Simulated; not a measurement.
Reactions of `P[SeH]`.

Program: an electronic-structure code. Geometries: PBE0-D4/def2-TZVP. ΔE: electronic, gas phase. CBS: MP2 limit from def2 TZ/QZ plus the TZ coupled-cluster correction, frozen cores. This one scheme is used for every species, atoms too. DFT in def2-TZVPP. B3LYP here is the variant with VWN-RPA as its local correlation; programs differ in this. Open shells (•) are unrestricted, without spin–orbit coupling. Spin–orbit coupling would lower the free atoms: clearly for Se. Elements past krypton have def2 core potentials. For Ge, Se, Te outer-core shells are correlated without core-valence functions, so the limit isn't a true one: a few kJ/mol of doubt a bond, and 10 to 20 or more in all where bonds break to atoms. Scalar relativity is left out up to krypton. One conformer a species, not always the lowest.

| reaction | CCSD(T)/CBS(def2) (kcal/mol) |
| --- | --- |
| `P[SeH]` + `CO[CH2][AlH][SiH3]` → `[SiH3][AlH][PH2]` + `COC[SeH]` | ? |
| `P[SeH]` + H₂ → H₂Se + PH₃ | -0.8 |
| `P[SeH]` + `CCOB(F)F` → `FB(F)OP` + `CC[SeH]` | ? |
| `P[SeH]` + H₂Se → `[SeH][SeH]` + PH₃ | 4.1 |
| `P[SeH]` + H₂Te → `P[TeH]` + H₂Se | -4.2 |
| `P[SeH]` + `C[SiH2]S[SiH3]` → `C[SiH2]SP` + `[SiH3][SeH]` | 2.5 |
| `P[SeH]` + `N=C(O)O` → `OC(O)=NP` + H₂Se | 7.2 |
| `P[SeH]` + `C[O][GeH]([CH3])[SiH3]` → `C[O][GeH]([CH3])[SeH]` + `[SiH3]P` | -14.9 |
| `P[SeH]` → 3 H• + P• + Se• | ? |
| `P[SeH]` + `[SiH3][SiH2]BS` → `SB[SiH2][SeH]` + `[SiH3]P` | -14.1 |

Q: Fill in the missing values. (An estimate is asked.)

A: Computed: `P[SeH]` + `CO[CH2][AlH][SiH3]` → `[SiH3][AlH][PH2]` + `COC[SeH]`: -6.3 kcal/mol; `P[SeH]` + `CCOB(F)F` → `FB(F)OP` + `CC[SeH]`: +1.9 kcal/mol; `P[SeH]` → 3 H• + P• + Se•: +297.5 kcal/mol.

Largest T1 diagnostic: 0.016, for `[SiH3][SiH2]BS`.

Wall-clock times of runs on species here (2 to 15 atoms): PBE0-D4/def2-TZVPP single point (23 runs), 0.05 to 15 s each on 2 to 4 threads, plus one NVIDIA H100 GPU for one of the runs; PBE0-D4/def2-TZVP vibrational analysis (19 runs), 0.15 s to 4.6 min each on 2 to 4 threads, plus one NVIDIA H100 GPU for one of the runs. They ran on various AMD EPYC, Arm Neoverse and Intel Xeon processors (where recorded). Some hosts and some GPUs were shared, so the times are rough. The program was a development build.
